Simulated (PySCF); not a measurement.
## Computed properties of C2H4BFO2, SMILES O[C@@H]1COB1F

C2H4BFO2, SMILES O[C@@H]1COB1F. The structure is a stationary point at PBE0-D3(BJ)/def2-SVP. The structure was generated by enumeration; whether it is a known compound was not checked. The values are those of a single conformer. All values are computed for the isolated molecule unless a solvent is named; none is compared with measurement here.

**Structure.** All 24 harmonic modes at PBE0-D3(BJ)/def2-SVP (PySCF) are real, so it is a minimum. With heavy atoms numbered as in [OH:1][C@@H:2]1[CH2:3][O:4][B:5]1[F:6], the shortest bond between them is B5–F6 at 1.316 Å and the longest C2–B5 at 1.594 Å.

**Vibrations.** The strongest infrared lines (harmonic, unscaled, degenerate partners summed) lie at 1555 cm⁻¹ (358 km/mol, B 60 %, H 16 %, F 10 %), 1184 cm⁻¹ (178 km/mol, H 27 %, O 27 %, B 26 %, C 16 %), 227 cm⁻¹ (70 km/mol, H 49 %, O 30 %, F 13 %). The softest mode is at 149 cm⁻¹ and the zero-point energy is 44.9 kcal/mol.

**Electronic structure.** PBE0/def2-TZVP (PySCF) places the frontier levels at -7.96 and -0.27 eV, a gap of 7.69 eV, and gives a dipole moment of 1.16 D and a mean polarisability of 41.1 bohr³. PBE/def2-TZVP (PySCF) at the same geometry gives -6.38 and -1.24 eV, so its gap is 2.55 eV narrower. An orbital gap is neither the optical nor the fundamental gap.

**Excitations.** TDDFT-ωB97X/def2-SVPD (PySCF) has S1 at 6.56 eV (189 nm, f = 0.008, weak); the most intense of the 10 singlets computed lies at 9.21 eV (f = 0.06). T1 (TDA) is at 6.05 eV. TDDFT-PBE/def2-SVPD (PySCF) puts S1 at 5.29 eV. No vertical singlet excitation falls in the visible range (under 3.1 eV).

**NMR.** GIAO shifts at HF/pcSseg-1 (PySCF) (non-relativistic, atoms alike by connectivity averaged): ¹³C from 58.0 to 69.6 ppm against TMS; ¹H from 1.2 to 4.4 ppm against TMS; ¹⁹F at -61.6 ppm against CFCl3; ¹¹B at 18.0 ppm against BF3.
